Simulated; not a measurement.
## Nudged elastic band run: C₂H₄BCl

input.yaml

```yaml
crystal:
  periodic: [false, false, false]
  atoms:
    - { symbol: B, position_ang: [-0.574411, 1.090785, -1.120388] }
    - { symbol: C, position_ang: [0.151623, 0.019811, -0.612011] }
    - { symbol: C, position_ang: [0.284106, -0.362356, 0.818269] }
    - { symbol: Cl, position_ang: [-0.532669, -1.974958, 1.193371] }
    - { symbol: H, position_ang: [-1.167388, 2.005946, -1.566024] }
    - { symbol: H, position_ang: [0.687726, -0.614521, -1.324596] }
    - { symbol: H, position_ang: [-0.174478, 0.355894, 1.500473] }
    - { symbol: H, position_ang: [1.325482, -0.520601, 1.110905] }
basis:
  gaussian: { orbitals: "6-31G*" }
hamiltonian:
  xc: r2scan
  dispersion: d4
neb:
  order_check: false
  images: 5
  f_tol: 0.05
  max_iterations: 60
  final_atoms:
    - { symbol: B, position_ang: [-0.32540663, 1.2558195, -0.40108461] }
    - { symbol: C, position_ang: [-0.04126028, -0.24924618, -0.4864902] }
    - { symbol: C, position_ang: [0.29842989, -0.89168826, 0.64771654] }
    - { symbol: Cl, position_ang: [0.65576939, -2.58392856, 0.7486244] }
    - { symbol: H, position_ang: [-0.63104775, 1.88538415, -1.37362526] }
    - { symbol: H, position_ang: [-0.09771253, -0.82701846, -1.40998702] }
    - { symbol: H, position_ang: [-0.23817429, 1.80743973, 0.66178022] }
    - { symbol: H, position_ang: [0.37939321, -0.39676192, 1.61306493] }
  initial_path:
    images:
      - { positions_ang: [[-0.574411, 1.090785, -1.120388], [0.151623, 0.019811, -0.612011], [0.284106, -0.362356, 0.818269], [-0.532669, -1.974958, 1.193371], [-1.167388, 2.005946, -1.566024], [0.687726, -0.614521, -1.324596], [-0.174478, 0.355894, 1.500473], [1.325482, -0.520601, 1.110905]] }
      - { positions_ang: [[-0.58078728, 1.09334122, -1.04440432], [0.15893015, 0.02902008, -0.54596191], [0.32510002, -0.39636301, 0.8669492], [-0.53043767, -1.98095693, 1.21353119], [-1.17481296, 1.99221845, -1.49283934], [0.68369265, -0.59554833, -1.27217804], [-0.24872598, 0.44893507, 1.15611842], [1.36703208, -0.59064655, 1.1187838]] }
      - { positions_ang: [[-0.58716356, 1.09589743, -0.96842064], [0.1662373, 0.03822916, -0.47991283], [0.36609404, -0.43037003, 0.9156294], [-0.52820634, -1.98695585, 1.23369139], [-1.18223793, 1.97849091, -1.41965468], [0.6796593, -0.57657566, -1.21976008], [-0.32297397, 0.54197613, 0.81176384], [1.40858216, -0.66069209, 1.12666259]] }
      - { positions_ang: [[-0.59353985, 1.09845365, -0.89243696], [0.17354445, 0.04743824, -0.41386374], [0.40708806, -0.46437704, 0.9643096], [-0.52597501, -1.99295478, 1.25385158], [-1.18966289, 1.96476336, -1.34647002], [0.67562595, -0.55760299, -1.16734212], [-0.39722195, 0.6350172, 0.46740927], [1.45013224, -0.73073764, 1.13454139]] }
      - { positions_ang: [[-0.50416211, 1.15090893, -0.72865284], [0.10194287, -0.05145657, -0.43807256], [0.37086867, -0.60681411, 0.85877858], [-0.13206021, -2.18994604, 1.08544252], [-1.00345784, 1.93830363, -1.35552176], [0.41784645, -0.64740815, -1.24822375], [-0.34420606, 1.02582471, 0.53219958], [1.09321923, -0.6194124, 1.29404924]] }
      - { positions_ang: [[-0.41478437, 1.20336422, -0.56486873], [0.03034129, -0.15035138, -0.46228138], [0.33464928, -0.74925118, 0.75324756], [0.26185459, -2.3869373, 0.91703346], [-0.81725279, 1.91184389, -1.36457351], [0.16006696, -0.73721331, -1.32910539], [-0.29119018, 1.41663222, 0.5969899], [0.73630622, -0.50808716, 1.45355708]] }
      - { positions_ang: [[-0.32540663, 1.2558195, -0.40108461], [-0.04126028, -0.24924618, -0.4864902], [0.29842989, -0.89168826, 0.64771654], [0.65576939, -2.58392856, 0.7486244], [-0.63104775, 1.88538415, -1.37362526], [-0.09771253, -0.82701846, -1.40998702], [-0.23817429, 1.80743973, 0.66178022], [0.37939321, -0.39676192, 1.61306493]] }
```

Launched with:

```bash
$ dft run input.yaml --threads 2 --pin off --max-ram 3072MiB --backend cpu --events-out ev --progress --plain --runs-dir out
```

Output, in part (warnings, iteration lines, the closing report on the highest movable image, with atoms numbered from 0):

```
NEB end point (image 0): max|allowed force component| = 6.523e-3 eV/Å (the criterion of neb.relax_end_points is 1.000e-2)
NEB end point (image 6): max|allowed force component| = 3.578e-3 eV/Å (the criterion of neb.relax_end_points is 1.000e-2)
NEB iter   1: max|band force component| = 1.630e1 eV/Å  barrier→ = 6.1971 eV  barrier← = 7.1832 eV  Δτ_max = 0.2000 Å  (241 SCF iters)
NEB iter   2: max|band force component| = 4.308e0 eV/Å  barrier→ = 4.4112 eV  barrier← = 5.3973 eV  Δτ_max = 0.2000 Å  (172 SCF iters)
NEB iter   3: max|band force component| = 3.932e0 eV/Å  barrier→ = 3.8167 eV  barrier← = 4.8028 eV  Δτ_max = 0.2000 Å  (169 SCF iters)
NEB iter   4: max|band force component| = 5.203e0 eV/Å  barrier→ = 3.0701 eV  barrier← = 4.0562 eV  Δτ_max = 0.1918 Å  (162 SCF iters)
NEB iter   5: max|band force component| = 4.339e0 eV/Å  barrier→ = 1.6924 eV  barrier← = 2.6785 eV  Δτ_max = 0.2000 Å  (162 SCF iters)
NEB iter   6: max|band force component| = 2.358e0 eV/Å  barrier→ = 1.4003 eV  barrier← = 2.3864 eV  Δτ_max = 0.1965 Å  (170 SCF iters)
NEB iter   7: max|band force component| = 5.072e0 eV/Å  barrier→ = 1.1769 eV  barrier← = 2.1630 eV  Δτ_max = 0.1019 Å  (158 SCF iters)
NEB iter   8: max|band force component| = 1.517e0 eV/Å  barrier→ = 0.8125 eV  barrier← = 1.7986 eV  Δτ_max = 0.1670 Å  (154 SCF iters)
NEB iter   9: max|band force component| = 1.172e0 eV/Å  barrier→ = 0.5768 eV  barrier← = 1.5629 eV  Δτ_max = 0.0665 Å  (161 SCF iters)
NEB iter  10: max|band force component| = 5.935e-1 eV/Å  barrier→ = 0.5444 eV  barrier← = 1.5305 eV  Δτ_max = 0.0345 Å  (157 SCF iters)
NEB iter  11: max|band force component| = 7.410e-1 eV/Å  barrier→ = 0.5454 eV  barrier← = 1.5314 eV  CI = image 2  Δτ_max = 0.2000 Å  (162 SCF iters)
NEB iter  12: max|band force component| = 1.319e0 eV/Å  barrier→ = 0.7424 eV  barrier← = 1.7284 eV  CI = image 2  Δτ_max = 0.1012 Å  (157 SCF iters)
NEB iter  13: max|band force component| = 1.292e0 eV/Å  barrier→ = 0.8692 eV  barrier← = 1.8552 eV  CI = image 2  Δτ_max = 0.0991 Å  (154 SCF iters)
NEB iter  14: max|band force component| = 5.745e-1 eV/Å  barrier→ = 0.8482 eV  barrier← = 1.8342 eV  CI = image 2  Δτ_max = 0.1295 Å  (156 SCF iters)
NEB iter  15: max|band force component| = 4.229e-1 eV/Å  barrier→ = 0.8572 eV  barrier← = 1.8433 eV  CI = image 2  Δτ_max = 0.0490 Å  (151 SCF iters)
NEB iter  16: max|band force component| = 3.775e-1 eV/Å  barrier→ = 0.8583 eV  barrier← = 1.8444 eV  CI = image 2  Δτ_max = 0.0205 Å  (156 SCF iters)
NEB iter  17: max|band force component| = 3.584e-1 eV/Å  barrier→ = 0.8572 eV  barrier← = 1.8432 eV  CI = image 2  Δτ_max = 0.0110 Å  (168 SCF iters)
NEB iter  18: max|band force component| = 8.305e-2 eV/Å  barrier→ = 0.8546 eV  barrier← = 1.8406 eV  CI = image 2  Δτ_max = 0.0039 Å  (163 SCF iters)
NEB iter  19: max|band force component| = 2.223e-2 eV/Å  barrier→ = 0.8544 eV  barrier← = 1.8404 eV  CI = image 2  Δτ_max = 0.0000 Å  (413 SCF iters)
Total energy: -15331.99978952 eV, -563.4405998621 hartree
Atom 0 at    -0.321799     0.937900    -0.492134 Å, force    -0.002116    -0.008789    -0.002634 eV/Å
Atom 1 at     0.469716    -0.188906    -0.858575 Å, force     0.019972    -0.004141     0.016322 eV/Å
Atom 2 at     0.306486    -0.396437     0.533675 Å, force    -0.014698    -0.029388     0.007436 eV/Å
Atom 3 at    -0.662467    -1.831247     1.150825 Å, force     0.009294     0.013652    -0.006719 eV/Å
Atom 4 at    -1.235372     1.630114    -0.812585 Å, force     0.001065     0.004002     0.002792 eV/Å
Atom 5 at     0.627758    -0.925073    -1.631748 Å, force    -0.011130     0.005975    -0.010767 eV/Å
Atom 6 at    -0.222318     0.964639     0.795653 Å, force    -0.003651     0.007712    -0.003518 eV/Å
Atom 7 at     1.037987    -0.190989     1.314886 Å, force     0.001264     0.010977    -0.002912 eV/Å
Dipole moment:     0.202853     0.210116     0.022266 e Å
```

The run converged. A vibrational analysis at the climbing image gives one clearly imaginary mode, 883i cm⁻¹: a first-order saddle point. The orbitals stay closed-shell, which can raise the energy where a bond breaks towards radicals; this wasn't checked here.

Final band (atoms are numbered from 1 in the order of the input):

```tsv
image	path coordinate (Å)	energy (kcal/mol)	C3–H7 (Å)	B1–H7 (Å)
0	0.00	0.0	1.09	2.75
1	0.95	2.9	1.10	2.19
2	1.90	19.7	1.48	1.29
3	2.58	2.2	2.09	1.20
4	3.26	-13.1	2.45	1.20
5	3.95	-20.6	2.66	1.20
6	4.63	-22.7	2.75	1.20
```

Run time: 2.9 min on 2 threads of Arm Neoverse V2 (shared host), peak memory 0.14 GiB.
